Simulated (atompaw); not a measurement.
Scattering properties, PAW (atompaw) potential for Sb

```
Element                 : Sb (Z = 51)
Generator               : atompaw 4.2.0.5
Type                    : PAW
Functional              : PBE
Relativity              : scalar-relativistic
Frozen core             : [Kr]
Valence charge          : 15
Reference configuration : 4d10 5s2 5p3
Partial waves           : 5s (bound): rc 2.45 bohr; 5s channel at 3.7 Ry: rc 2.15 bohr; 5p (bound): rc 2.45 bohr; 5p channel at 3.2 Ry: rc 2.45 bohr; 4d (bound): rc 2.45 bohr; 4d channel at 2.3 Ry: rc 2.45 bohr
Local potential         : vpsmatchnc scheme with l = 3 at -0.5 Ry, radius 2.05 bohr
Core correction         : smooth core density matched at 1.35 bohr
Augmentation charge     : sinc compensation charge, radius 1.08 bohr; PAW radius 2.45 bohr; waves and projectors: custom polynom vanderbiltortho
```

The phase is arctan(r·u′/u) with u = r·R(r), unwrapped; energies in Ry, scanned from -4 to 5 Ry. A pole is an energy at which the radial function vanishes at the test radius. The pseudo phase is shifted by a multiple of π to meet the all-electron one at the reference energy, and phase errors are pseudo minus all-electron; the curves can meet again beyond the range given. Levels narrower than the energy grid can be missing from the lists of poles.

| channel | radius (bohr) | reference energy (Ry) | poles, all-electron | poles, pseudo | unbroken range about the reference energy with phases within 0.05 rad | phase error 1 Ry above the reference energy (rad) |
| --- | --- | --- | --- | --- | --- | --- |
| s | 2.45 | -0.94 | 0.61 | 0.61 | the whole range | -0.000 |
| p | 2.45 | -0.35 | 2.01 | 2.01 | the whole range | -0.000 |
| d | 2.45 | -2.46 | -2.39, 4.49 | -2.39, 4.51 | the whole range | +0.001 |

Note: ghost states, extra bound levels that the all-electron valence spectrum of the same l lacks: s at -2510.9 eV, p at -614.8 eV. A true bound ghost makes a file unfit for plane-wave use.

Phases in the s channel:

```json
{"E (Ry)": "-4.00", "all-electron": "1.310", "pseudo": "1.310"}
{"E (Ry)": "-3.76", "all-electron": "1.295", "pseudo": "1.295"}
{"E (Ry)": "-3.52", "all-electron": "1.278", "pseudo": "1.278"}
{"E (Ry)": "-3.28", "all-electron": "1.257", "pseudo": "1.257"}
{"E (Ry)": "-3.04", "all-electron": "1.232", "pseudo": "1.231"}
{"E (Ry)": "-2.80", "all-electron": "1.199", "pseudo": "1.198"}
{"E (Ry)": "-2.56", "all-electron": "1.155", "pseudo": "1.155"}
{"E (Ry)": "-2.32", "all-electron": "1.096", "pseudo": "1.095"}
{"E (Ry)": "-2.08", "all-electron": "1.007", "pseudo": "1.006"}
{"E (Ry)": "-1.84", "all-electron": "0.865", "pseudo": "0.864"}
{"E (Ry)": "-1.60", "all-electron": "0.612", "pseudo": "0.612"}
{"E (Ry)": "-1.36", "all-electron": "0.147", "pseudo": "0.146"}
{"E (Ry)": "-1.12", "all-electron": "-0.482", "pseudo": "-0.482"}
{"E (Ry)": "-0.88", "all-electron": "-0.939", "pseudo": "-0.939"}
{"E (Ry)": "-0.64", "all-electron": "-1.188", "pseudo": "-1.188"}
{"E (Ry)": "-0.40", "all-electron": "-1.329", "pseudo": "-1.329"}
{"E (Ry)": "-0.16", "all-electron": "-1.418", "pseudo": "-1.419"}
{"E (Ry)": "0.08", "all-electron": "-1.480", "pseudo": "-1.481"}
{"E (Ry)": "0.32", "all-electron": "-1.527", "pseudo": "-1.527"}
{"E (Ry)": "0.56", "all-electron": "-1.563", "pseudo": "-1.564"}
{"E (Ry)": "0.80", "all-electron": "-1.594", "pseudo": "-1.595"}
{"E (Ry)": "1.04", "all-electron": "-1.621", "pseudo": "-1.621"}
{"E (Ry)": "1.28", "all-electron": "-1.645", "pseudo": "-1.646"}
{"E (Ry)": "1.52", "all-electron": "-1.668", "pseudo": "-1.669"}
{"E (Ry)": "1.76", "all-electron": "-1.691", "pseudo": "-1.691"}
{"E (Ry)": "2.00", "all-electron": "-1.714", "pseudo": "-1.714"}
{"E (Ry)": "2.24", "all-electron": "-1.738", "pseudo": "-1.738"}
{"E (Ry)": "2.48", "all-electron": "-1.764", "pseudo": "-1.764"}
{"E (Ry)": "2.72", "all-electron": "-1.793", "pseudo": "-1.793"}
{"E (Ry)": "2.96", "all-electron": "-1.826", "pseudo": "-1.827"}
{"E (Ry)": "3.20", "all-electron": "-1.867", "pseudo": "-1.867"}
{"E (Ry)": "3.44", "all-electron": "-1.918", "pseudo": "-1.918"}
{"E (Ry)": "3.68", "all-electron": "-1.984", "pseudo": "-1.984"}
{"E (Ry)": "3.92", "all-electron": "-2.075", "pseudo": "-2.075"}
{"E (Ry)": "4.16", "all-electron": "-2.207", "pseudo": "-2.208"}
{"E (Ry)": "4.40", "all-electron": "-2.412", "pseudo": "-2.415"}
{"E (Ry)": "4.64", "all-electron": "-2.733", "pseudo": "-2.742"}
{"E (Ry)": "4.88", "all-electron": "-3.180", "pseudo": "-3.199"}
```

Run time: the atompaw run behind this needed 5.3 s (wall time) on one thread (processor not recorded).
